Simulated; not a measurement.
Reaction (formal exchange of groups at the Si–C bond): `C[Si](C)(F)S` + SiH₄ → `C[Si](F)([SiH3])S` + CH₄

Program: an electronic-structure code. Geometries: PBE0-D4/def2-TZVP. ΔE: electronic, gas phase. CCSD(T)/CBS is the MP2 limit (def2-TZVPP, def2-QZVPP) plus CCSD(T) − MP2 in def2-TZVPP, frozen cores. This one scheme is used for every species. Functionals use def2-TZVPP. One conformer a species, not always the lowest.

```csv
species,r2SCAN energy (Eh)
`C[Si](C)(F)S`,-868.04095
SiH₄,-291.85420
`C[Si](F)([SiH3])S`,-1119.39471
CH₄,-40.50087
```

Task: Work out ΔE.

Result: ΔE = (-1119.39471) + (-40.50087) − (-868.04095) − (-291.85420) = -0.00043 Eh = -0.01 eV. CCSD(T)/CBS gives +0.04 eV.

Largest T1 diagnostic among the species: 0.012.

From PBE to PBE0 (25 % exact exchange), in def2-TZVPP and without D4, ΔE moves by +0.06 eV. In def2-TZVPP, CCSD(T) changes the Hartree–Fock value by −0.10 eV (the triples alone add −0.02 eV) and MP2 changes it by −0.06 eV.

Wall times of runs on species here: CCSD(T)/def2-TZVPP single point (4 runs), 0.55 s to 3.8 min each. They ran on 2 to 4 threads of Arm Neoverse V1 or Arm Neoverse V2 (where recorded). Some shared hosts; development build.
